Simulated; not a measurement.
Species: Lu3+. Configuration: [Xe] 4f13.5 6s0.5 (fractional occupations, a model configuration).

Calculated with a radial shooting solver on a logarithmic mesh with Libxc functionals: scalar-relativistic Kohn-Sham, MS2 meta-GGA, spin-unpolarised, spherical densities, finite nucleus; meta-GGA in the generalised Kohn-Sham scheme; Fermi nuclear charge, rms radius 5.37 fm.

Energy parts (Ry):
| part | energy |
|---|---|
| total | -29118.4953 |
| kinetic | 31811.0310 |
| electron-nucleus | -71591.6556 |
| Hartree | 11258.4867 |
| exchange-correlation | -596.3573 |

Orbitals (lengths in bohr, moments of r in powers of bohr; r(max) is where P^2 peaks; r(90%) holds 90 % of the orbital's charge):
orbital	occ.	eigenvalue (Ry)	<r^4>	r(90%)	r(max)
1s	2	-4652.944	7.068e-07	0.0351	0.01213
2s	2	-794.6957	0.0001079	0.127	0.06925
2p	6	-699.0192	0.00008349	0.119	0.05662
3s	2	-182.3719	0.004004	0.311	0.1954
3p	6	-153.5489	0.004277	0.317	0.1930
3d	10	-119.0355	0.003338	0.299	0.1576
4s	2	-38.40737	0.09602	0.685	0.4462
4p	6	-28.93090	0.1278	0.737	0.4671
4d	10	-16.57307	0.1955	0.821	0.4807
5s	2	-6.73197	3.330	1.66	1.037
5p	6	-4.50576	6.499	1.97	1.181
4f	13.5	-3.05202	1.063	1.19	0.4674
5d	0	-1.99210	33.23	2.98	1.603
6s	0.5	-1.88393	112.4	4.02	2.580
6p	0	-1.40786	235.2	4.83	3.122

The highest occupied level is 6s at -25.632 eV. The configuration is held as typed, so some empty levels lie below it. The electron density at the nucleus is 1.176e+06 e/bohr^3 (large components only). The density falls to 0.001 e/bohr^3 at r = 3.54 bohr.

Timing: the calculation behind this needed 0.15 s on one thread (processor not recorded).
